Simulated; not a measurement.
Reaction (formal exchange of groups at the Si–H bond): `O[SiH2]C[SiH](O)F` + `Cl[C@H]1O[C@@H]1Cl` → `O[Si@H](Cl)C[Si@@H](O)F` + `ClC1CO1`

Program: an electronic-structure code. Geometries: PBE0-D4/def2-TZVP. ΔE: electronic, gas phase. CCSD(T)/CBS is the MP2 limit (def2-TZVPP, def2-QZVPP) plus CCSD(T) − MP2 in def2-TZVPP, frozen cores. DFT in def2-TZVPP. One conformer a species, not always the lowest.

**Question.** Is it downhill or uphill in electronic energy at CCSD(T)/CBS, and by how much? (Estimate.)

**Answer.** The calculation gave: Downhill: ΔE = -166.0 kJ/mol.

**Question.** What do these levels give: r2SCAN-D4, ωB97M-V, PBE0, HF/def2-TZVPP, SCS-MP2/def2-TZVPP, CCSD/def2-TZVPP? (Estimate.)

**Answer.** Computed: r2SCAN-D4 -163.8, ωB97M-V -165.8, PBE0 -160.6, HF/def2-TZVPP -175.6, SCS-MP2/def2-TZVPP -163.6, CCSD/def2-TZVPP -165.1 kJ/mol.

Largest T1 diagnostic among the species: 0.012.

From PBE to PBE0 (25 % exact exchange), in def2-TZVPP and without D4, ΔE moves by −8.2 kJ/mol. In def2-TZVPP, CCSD(T) changes the Hartree–Fock value by +13.7 kJ/mol (the triples alone add +3.2 kJ/mol) and MP2 changes it by +9.5 kJ/mol.

Wall-clock times of runs on species here: PBE0-D4/def2-TZVP vibrational analysis (2 runs), 45 to 86 s each. They ran on 2 to 4 threads of Arm Neoverse V1 (where recorded). Some shared hosts; development build.
